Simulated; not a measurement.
Program: an electronic-structure code.

Input:

```yaml
crystal:
  periodic: [false, false, false]
  atoms:
    - { symbol: Zn, position_ang: [-0.723559, -1.039491, -1.16343] }
    - { symbol: S, position_ang: [-1.340099, -3.058936, -0.640062] }
    - { symbol: O, position_ang: [-0.161613, 0.573201, -1.754513] }
    - { symbol: H, position_ang: [0.595171, -0.434781, 0.733987] }
    - { symbol: Si, position_ang: [0.869871, 1.045456, 0.91874] }
    - { symbol: H, position_ang: [-1.241074, -2.799491, 0.696352] }
    - { symbol: H, position_ang: [-0.895904, 1.194512, -1.91695] }
    - { symbol: H, position_ang: [1.405997, 1.182157, 2.323512] }
    - { symbol: H, position_ang: [-0.416646, 1.813271, 0.846597] }
    - { symbol: H, position_ang: [1.907753, 1.524101, -0.044232] }
magnetization:
  spin_polarized: true
  initial_magnetization: 1
basis:
  gaussian: { orbitals: def2-SVP }
hamiltonian:
  xc: pbe
neb:
  order_check: false
  images: 5
  f_tol: 0.05
  max_iterations: 8
  final_atoms:
    - { symbol: Zn, position_ang: [0.02896332, 0.07360185, -0.43595195] }
    - { symbol: S, position_ang: [-0.8803604, -2.35305722, 0.33307627] }
    - { symbol: O, position_ang: [-0.78398361, -0.63182675, -1.94880876] }
    - { symbol: H, position_ang: [-2.1140499, -1.8405719, 0.60076602] }
    - { symbol: Si, position_ang: [1.12699799, 1.50932466, 1.05802702] }
    - { symbol: H, position_ang: [-0.98599668, -1.98531076, -1.04387857] }
    - { symbol: H, position_ang: [-0.5680557, -0.32887004, -2.84876884] }
    - { symbol: H, position_ang: [2.38006102, 0.88067965, 1.61761103] }
    - { symbol: H, position_ang: [0.25364822, 1.85846863, 2.23964662] }
    - { symbol: H, position_ang: [1.54267276, 2.81756087, 0.42828217] }
  initial_path:
    images:
      - { positions_ang: [[-0.723559, -1.039491, -1.16343], [-1.340099, -3.058936, -0.640062], [-0.161613, 0.573201, -1.754513], [0.595171, -0.434781, 0.733987], [0.869871, 1.045456, 0.91874], [-1.241074, -2.799491, 0.696352], [-0.895904, 1.194512, -1.91695], [1.405997, 1.182157, 2.323512], [-0.416646, 1.813271, 0.846597], [1.907753, 1.524101, -0.044232]] }
      - { positions_ang: [[-0.3427751, -0.83213648, -1.18453805], [-1.10359967, -2.80490181, -0.31688062], [-0.44066623, 0.44459573, -1.86949926], [0.41096211, -0.51413263, 0.71958268], [0.88524021, 1.01015404, 0.97320423], [-1.43265646, -2.46349986, 0.46901127], [-0.98601356, 0.83762646, -2.29075005], [1.57206883, 0.91449473, 2.21615297], [-0.35173802, 1.69899171, 1.17547053], [1.78907489, 1.70880711, 0.10824729]] }
      - { positions_ang: [[0.0380088, -0.62478195, -1.20564611], [-0.86710033, -2.55086762, 0.00630076], [-0.71971945, 0.31599047, -1.98448552], [0.22675322, -0.59348426, 0.70517837], [0.90060941, 0.97485208, 1.02766845], [-1.62423892, -2.12750871, 0.24167055], [-1.07612313, 0.48074092, -2.6645501], [1.73814067, 0.64683245, 2.10879395], [-0.28683004, 1.58471242, 1.50434407], [1.67039677, 1.89351321, 0.26072658]] }
      - { positions_ang: [[0.4187927, -0.41742743, -1.22675416], [-0.630601, -2.29683343, 0.32948214], [-0.99877268, 0.1873852, -2.09947178], [0.04254433, -0.6728359, 0.69077405], [0.91597862, 0.93955012, 1.08213268], [-1.81582138, -1.79151757, 0.01432982], [-1.16623269, 0.12385538, -3.03835015], [1.9042125, 0.37917018, 2.00143492], [-0.22192206, 1.47043314, 1.8332176], [1.55171866, 2.07821932, 0.41320587]] }
      - { positions_ang: [[0.28884957, -0.253751, -0.96315342], [-0.71385414, -2.31557469, 0.33068019], [-0.92717632, -0.08568545, -2.04925077], [-0.67632041, -1.06208123, 0.66077138], [0.98631841, 1.12947497, 1.07409746], [-1.53921315, -1.8561153, -0.33840631], [-0.96684036, -0.02705309, -2.97515638], [2.06282867, 0.54634, 1.87349362], [-0.06339863, 1.5997783, 1.96869394], [1.54870336, 2.3246665, 0.4182313]] }
      - { positions_ang: [[0.15890645, -0.09007458, -0.69955269], [-0.79710727, -2.33431596, 0.33187823], [-0.85557997, -0.3587561, -1.99902977], [-1.39518516, -1.45132656, 0.6307687], [1.0566582, 1.31939982, 1.06606224], [-1.26260492, -1.92071303, -0.69114244], [-0.76744803, -0.17796157, -2.91196261], [2.22144484, 0.71350983, 1.74555233], [0.09512479, 1.72912346, 2.10417028], [1.54568806, 2.57111369, 0.42325673]] }
      - { positions_ang: [[0.02896332, 0.07360185, -0.43595195], [-0.8803604, -2.35305722, 0.33307627], [-0.78398361, -0.63182675, -1.94880876], [-2.1140499, -1.8405719, 0.60076602], [1.12699799, 1.50932466, 1.05802702], [-0.98599668, -1.98531076, -1.04387857], [-0.5680557, -0.32887004, -2.84876884], [2.38006102, 0.88067965, 1.61761103], [0.25364822, 1.85846863, 2.23964662], [1.54267276, 2.81756087, 0.42828217]] }
```

Command:

```bash
$ dft run input.yaml --threads 2 --pin off --max-ram 3072MiB --backend cpu --events-out ev --progress --plain --runs-dir out
```

Q: Does this input run?

A: The program refused the input.

```
Error: a molecule whose nuclei and cores have a total charge of 74 cannot have a net charge of 0 together with 1 unpaired electrons
```

Timing: the PBE/def2-SVP path search behind this (10 atoms in its input) lasted 0.03 s of wall time on 2 threads of Intel Xeon Platinum 8559C (Emerald Rapids), with a peak memory of 0.052 GiB. The host was shared, so the time is rough. The program was a development build.
